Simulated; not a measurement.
The numbers below are computed, except where a source is named.
Pu III, configuration [Hg] 5f6 6p5 7s1 (not the ground configuration). Level of theory: scalar-relativistic Kohn-Sham, AM05, spin-unpolarised, spherical densities, finite nucleus; Fermi nuclear charge, rms radius 5.8948 fm (a radial shooting solver on a logarithmic mesh with Libxc functionals).

Radial electron density D(r) = 4 pi r^2 rho(r):

| r (bohr) | D(r) (e/bohr) |
|---|---|
| 0.001878 | 52.29 |
| 0.002203 | 62.03 |
| 0.002565 | 72.22 |
| 0.00301 | 83.71 |
| 0.003532 | 95.61 |
| 0.004112 | 106.8 |
| 0.004826 | 117.7 |
| 0.005663 | 126.9 |
| 0.006593 | 133.1 |
| 0.007737 | 136.4 |
| 0.009007 | 136.1 |
| 0.01057 | 132.5 |
| 0.0124 | 126.9 |
| 0.01444 | 121.8 |
| 0.01695 | 119.7 |
| 0.01989 | 123.8 |
| 0.02315 | 134.6 |
| 0.02717 | 152.0 |
| 0.03188 | 170.7 |
| 0.03711 | 183.3 |
| 0.04355 | 185.0 |
| 0.0507 | 174.8 |
| 0.0595 | 158.3 |
| 0.06982 | 147.6 |
| 0.08129 | 151.4 |
| 0.09539 | 167.1 |
| 0.1119 | 179.3 |
| 0.1303 | 172.2 |
| 0.1529 | 145.3 |
| 0.178 | 119.2 |
| 0.2089 | 111.6 |
| 0.2452 | 123.1 |
| 0.2854 | 130.5 |
| 0.3349 | 116.1 |
| 0.3931 | 84.62 |
| 0.4576 | 58.07 |
| 0.537 | 45.14 |
| 0.6302 | 42.03 |
| 0.7336 | 38.37 |
| 0.8609 | 30.65 |
| 1.002 | 22.67 |
| 1.176 | 16.48 |
| 1.38 | 12.37 |
| 1.607 | 9.165 |
| 1.886 | 6.049 |
| 2.213 | 3.521 |
| 2.576 | 1.941 |
| 3.023 | 1.028 |
| 3.547 | 0.5592 |
| 4.13 | 0.2993 |
| 4.846 | 0.1308 |
| 5.642 | 0.04654 |
| 6.621 | 0.01130 |
| 7.77 | 0.001850 |
| 9.045 | 0.0002173 |

D(r) has 4 maxima, at r = 0.00825, 0.0412, 0.115, 0.283 bohr, and minima at 0.0167, 0.0727, 0.202 bohr, inside which lie 1.83, 10.84, 30.17 electrons.

Timing: the run behind this took 0.16 s on one thread (processor not recorded).
